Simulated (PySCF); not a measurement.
Species: CH8B2GeO.
SMILES with atom numbers: `[BH2:1][CH2:2][BH:3][O:4][GeH3:5]` (hydrogens: H6, H7 on B1; H8, H9 on C2; H10 on B3; H11, H12, H13 on Ge5)

Geometry (PBE0-D3(BJ)/def2-SVP, Å), atoms numbered from 1 in this order:
```
atom  x, y, z in Å
B1    -1.788   -0.067    1.048
C2    -1.241   -0.018   -0.395
B3    -0.115    1.109   -0.353
O4     1.170    0.874   -0.033
Ge5    2.093   -0.590    0.466
H6    -1.319   -0.836    1.860
H7    -2.640    0.706    1.425
H8    -1.999    0.335   -1.113
H9    -0.791   -0.972   -0.712
H10   -0.402    2.263   -0.604
H11    3.190   -0.759   -0.593
H12    1.159   -1.808    0.525
H13    2.673   -0.249    1.844
```

Method used: PBE0-D3(BJ)/def2-SVP geometry optimisation, gas phase (PySCF).

Masses are those of the commonest isotopes; rigid-rotor values at the optimised geometry. The values belong to one conformer with, in the numbering `[BH2:1][CH2:2][BH:3][O:4][GeH3:5]`, H–B1–C2–B3 -92° and 84°, B1–C2–B3–O4 88°, C2–B3–O4–Ge5 -2°.

**Question.** What are A, B and C (MHz)?

**Answer.** Ia = 74.33, Ib = 323.74, Ic = 362.26 u·Å²; 505379 MHz·u·Å²/I gives A = 6799, B = 1561, C = 1395 MHz.

**Question.** Classify the top.

**Answer.** A near-prolate asymmetric top: κ = (2 × 1561 − 6799 − 1395)/(6799 − 1395) = -0.94.

**Question.** Is it planar, by Δ = Ic − Ia − Ib?

**Answer.** Not planar: Δ = Ic − Ia − Ib = -35.81 u·Å². For a rigid frame Δ = −2 Σ m c², so Σ m c² = 17.91 u·Å² lies off the ab plane: 8.64 from hydrogen and 9.27 from heavier atoms. The atom farthest from that plane is 1.43 Å away.

**Question.** Give the other two planar moments, Paa and Pbb, and the rms extents of the mass along the axes.

**Answer.** Paa = Σ m a² = (Ib + Ic − Ia)/2 = 305.84 and Pbb = Σ m b² = (Ia + Ic − Ib)/2 = 56.42 u·Å². With the mass M = 132.00 u, the rms extents √(P/M) along a, b and c are 1.52, 0.65, 0.37 Å.

**Question.** List the rotational levels J(Ka,Kc) to J = 4 (K).

**Answer.** Above 0(0,0), as E/k:
J = 1: 1(0,1) 0.142, 1(1,1) 0.393, 1(1,0) 0.401
J = 2: 2(0,2) 0.425, 2(1,2) 0.669, 2(1,1) 0.693, 2(2,1) 1.447, 2(2,0) 1.447
J = 3: 3(0,3) 0.850, 3(1,3) 1.083, 3(1,2) 1.130, 3(2,2) 1.873, 3(2,1) 1.874, 3(3,1) 3.150, 3(3,0) 3.150
J = 4: 4(0,4) 1.416, 4(1,4) 1.634, 4(1,3) 1.713, 4(2,3) 2.440, 4(2,2) 2.443, 4(3,2) 3.718, 4(3,1) 3.718, 4(4,1) 5.505, 4(4,0) 5.505

**Question.** Which lines would a microwave search look for?

**Answer.** The dipole components are |μa| = 1.57 D, |μb| = 1.00 D, |μc| = 1.14 D. Intensities carry the squares of the components, which stand as 1.00 : 0.41 : 0.52 (a : b : c). Some lines, for components of 0.1 D or more:

```csv
type,branch,"J(Ka,Kc)",MHz,lower level (cm⁻¹)
b,R,"2(0,2) ← 1(1,1)",670,0.273
a,Q,"3(1,2) ← 3(1,3)",996,0.752
a,R,"1(0,1) ← 0(0,0)",2956,0.000
b,R,"3(0,3) ← 2(1,2)",3777,0.465
c,Q,"3(1,3) ← 3(0,3)",4840,0.591
b,Q,"2(1,1) ← 2(0,2)",5574,0.296
a,R,"2(1,2) ← 1(1,1)",5746,0.273
b,Q,"3(1,2) ← 3(0,3)",5836,0.591
a,R,"2(0,2) ← 1(0,1)",5908,0.099
a,R,"2(1,1) ← 1(1,0)",6078,0.279
b,R,"1(1,1) ← 0(0,0)",8195,0.000
c,R,"1(1,0) ← 0(0,0)",8360,0.000
a,R,"3(2,2) ← 2(2,1)",8868,1.006
a,R,"3(2,1) ← 2(2,0)",8884,1.006
a,R,"3(1,2) ← 2(1,1)",9115,0.482
b,R,"2(1,2) ← 1(0,1)",10985,0.099
b,R,"3(1,3) ← 2(0,2)",13693,0.296
b,Q,"2(2,1) ← 2(1,2)",16213,0.465
b,Q,"3(2,2) ← 3(1,3)",16464,0.752
c,R,"2(2,0) ← 1(1,0)",21797,0.279
c,R,"2(2,1) ← 1(1,1)",21959,0.273
b,R,"3(2,2) ← 2(1,1)",24584,0.482
c,R,"3(2,1) ← 2(1,1)",24603,0.482
c,R,"3(2,2) ← 2(1,2)",25081,0.465
b,R,"3(2,1) ← 2(1,2)",25101,0.465
c,Q,"3(3,1) ← 3(2,1)",26590,1.302
b,Q,"3(3,0) ← 3(2,1)",26590,1.302
b,R,"3(3,0) ← 2(2,1)",35478,1.006
```

**Question.** Estimate the classical rotational partition function at 25 K, 50 K and 100 K.

**Answer.** Point group C1, symmetry number σ = 1; q = (√π/σ)·√((kT/h)³/(ABC)), k/h = 20836.6 MHz/K: 5480 at 25 K, 15500 at 50 K, 43800 at 100 K.

Not checked by PBE0-D3(BJ)/def2-SVP frequencies. Zero-point vibration and centrifugal distortion are left out. A rigid rotor knows nothing of internal rotation, which can split or shift real lines. Quadrupole hyperfine structure (11B) is left out.

The run took 68 s of wall time on one thread of an Arm Neoverse V1, no GPU, shared host with 32 logical CPUs at a one-minute load of 22, and the process peaked at 0.54 GiB of memory. This is the geometry optimisation.
